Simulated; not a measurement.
PBE against PBE0 for HfHCl3, multiplicity 1. Each level is taken at its own relaxed geometries (where no basis is named, def2-TZVP with def2 ECPs; DFT functionals carry a dispersion term only where D3 is named).

The structure compared is the lowest at PBE0 among those that both levels reach and that pass the checks made (modes over 15 cm⁻¹, clear bonding, no singlet with degenerate open orbitals and, where defined, T1 under 0.022 for singlets or 0.03 for open shells and <S²> within 0.1 of the pure value). Its geometry at PBE0:

```xyz
5

Hf     0.0000     0.0005    -0.0389
Cl     1.9392    -0.5068     1.1293
Cl     0.0000     2.1379    -0.9410
Cl    -1.9392    -0.5068     1.1293
H      0.0000    -1.1249    -1.4768
```
Charge 0, spin multiplicity 1.

| quantity | PBE | PBE0 | PBE − PBE0 |
|---|---|---|---|
| mean Cl–Hf bond (Å) | 2.330 | 2.320 | +0.010 |
| mean Hf–H bond (Å) | 1.836 | 1.826 | +0.010 |
| highest mode (cm⁻¹) | 1734 | 1786 | -52 |
| harmonic zero-point energy (kcal/mol) | 5.92 | 6.08 | -0.16 |

The ab initio and DFT runs are restricted. Only some starts were tried; other isomers or loose complexes may lie lower. Modes are matched by rank, not by symmetry. 

PBE0 is itself an approximate functional, so these are differences between two approximations. Differences are taken before rounding.
Like structures have the same bonds, angles within 12° and torsions within 30°; open shells and d-metal species must also agree within 0.045 Å and 12 % in the top mode, and such a diatomic may not be both longer by over 0.015 Å and stiffer by over 3 % at one level, to screen out the grossest mismatches of electronic state.
Spin–orbit coupling is left out, which matters for heavy atoms.
Bonds are judged by distance (1.2 times the sum of covalent radii, 1.32 for bridging hydrogen, 1.5 where pieces are held stiffly; atoms across a flat four-ring of two O, N, S or halogen bridges, and doubly bridged s-block atoms, are not joined).
